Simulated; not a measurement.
Sc4+, configuration [Ne] 3s2 3p4.75 4s0.25 (fractional occupations, a model configuration).

All-electron calculation, Dirac Kohn-Sham, PBEsol, spin-unpolarised, spherical densities, finite nucleus; open shells fill j = l - 1/2 first; Fermi nuclear charge, rms radius 3.5459 fm. Program: a radial shooting solver on a logarithmic mesh with Libxc functionals.

Energy parts (Ry):
total: -1516.74872
kinetic: 1530.19935
electron-nucleus: -3537.31557
Hartree: 562.99738
exchange-correlation: -72.62988

Orbitals (lengths in bohr, moments of r in powers of bohr; <r^-3> diverges for s and p1/2; r(90%) holds 90 % of the orbital's charge):
orbital  occ.  eigenvalue (Ry)   <r^-3>  r(90%)     <r^2>      <r^4>  small-component weight
1s1/2       2        -327.1410        -   0.131  0.007187  0.0001330                5.64e-03
2s1/2       2        -39.15466        -   0.534    0.1395    0.03438                9.65e-04
2p1/2       2        -33.09393        -   0.504    0.1155    0.02761                9.45e-04
2p3/2       4        -32.75252    220.2   0.507    0.1173    0.02842                9.36e-04
3s1/2       2         -7.90196        -    1.52     1.210      2.283                2.14e-04
3p1/2       2         -6.29460        -    1.63     1.352      2.995                1.90e-04
3p3/2    2.75         -6.25068    28.49    1.64     1.367      3.059                1.88e-04
3d3/2       0         -3.80962    2.576    1.92     1.726      5.710                1.32e-04
3d5/2       0         -3.80523    2.554    1.92     1.730      5.735                1.31e-04
4s1/2    0.25         -2.68650        -    3.55     6.898      68.11                5.88e-05
4p1/2       0         -2.24963        -    3.92     8.363      101.0                5.09e-05
4p3/2       0         -2.24085    5.699    3.94     8.427      102.5                5.06e-05
4f5/2       0         -1.20683  0.05405    5.35     14.86      337.6                2.14e-05
4f7/2       0         -1.20677  0.05402    5.35     14.86      337.7                2.14e-05

The highest occupied level is 4s1/2 at -36.552 eV. The configuration is held as typed, so some empty levels lie below it. Summed over all electrons, <r^2> = 11.60 bohr^2, which gives a Langevin (diamagnetic) susceptibility term of -9.19 x 10^-6 cm^3/mol. The electron density at the nucleus is 7248 e/bohr^3.

The calculation behind this took 0.08 s on one thread (processor not recorded).
